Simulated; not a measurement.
Problem. Species: Og. Configuration: [Rn] 5f14 6d9.75 7s2 7p6 7d0.25 (fractional occupations, a model configuration). All-electron calculation, Dirac Kohn-Sham, PBEsol, spin-unpolarised, spherical densities, finite nucleus; open shells are shared between the two j in proportion to 2j + 1; Fermi nuclear charge, rms radius 6.14 fm (estimated from 0.836 A^(1/3) + 0.57 fm). Program: a radial shooting solver on a logarithmic mesh with Libxc functionals. Some entries of the table are withheld. Estimate them.

| orbital | occ. | eigenvalue (Ry) | <1/r> (bohr^-1) |
|---|---|---|---|
| 1s1/2 | 2 | -16279.04 | (1) |
| 2s1/2 | 2 | -3400.107 | 58.87 |
| 2p1/2 | 2 | -3335.484 | 60.79 |
| 2p3/2 | 4 | -2250.175 | 30.63 |
| 3s1/2 | 2 | -923.4805 | 20.22 |
| 3p1/2 | 2 | -887.3302 | 20.57 |
| 3p3/2 | 4 | -622.4370 | 12.58 |
| 3d3/2 | 4 | -561.2645 | (2) |
| 3d5/2 | 6 | -519.4008 | (3) |
| 4s1/2 | 2 | -271.9338 | 8.506 |
| 4p1/2 | 2 | (4) | 8.519 |
| 4p3/2 | 4 | (5) | 5.820 |
| 4d3/2 | 4 | -146.2013 | 5.653 |
| 4d5/2 | 6 | -134.6052 | 5.280 |
| 4f5/2 | 6 | -95.23402 | 5.075 |
| 4f7/2 | 8 | -91.76317 | 4.938 |
| 5s1/2 | 2 | -75.28188 | 3.935 |
| 5p1/2 | 2 | -66.48398 | 3.862 |
| 5p3/2 | 4 | -43.57812 | 2.818 |
| 5d3/2 | 4 | -30.52484 | 2.623 |
| 5d5/2 | 6 | -27.42635 | 2.468 |
| 6s1/2 | 2 | -16.24942 | 1.802 |
| 6p1/2 | 2 | -12.78332 | 1.704 |
| 5f5/2 | 6 | -11.75450 | 2.140 |
| 5f7/2 | 8 | -11.03419 | 2.083 |
| 6p3/2 | 4 | -7.29754 | 1.264 |
| 6d3/2 | 3.9 | (6) | 1.042 |
| 6d5/2 | 5.85 | (7) | 0.9715 |
| 7s1/2 | 2 | (8) | 0.7370 |
| 7p1/2 | 2 | -1.22260 | 0.6345 |
| 7p3/2 | 4 | -0.51926 | 0.4381 |
| 7d3/2 | 0.1 | -0.02006 | 0.06043 |
| 7d5/2 | 0.15 | -0.01973 | 0.05674 |

Solution. 
(1) 1s1/2 <1/r> (bohr^-1): 214.8
(2) 3d3/2 <1/r> (bohr^-1): 12.47
(3) 3d5/2 <1/r> (bohr^-1): 11.44
(4) 4p1/2 eigenvalue (Ry): -253.1706
(5) 4p3/2 eigenvalue (Ry): -176.3351
(6) 6d3/2 eigenvalue (Ry): -3.06738
(7) 6d5/2 eigenvalue (Ry): -2.55063
(8) 7s1/2 eigenvalue (Ry): -2.14237

Time and hardware: the run behind this took 0.54 s on one thread (processor not recorded).
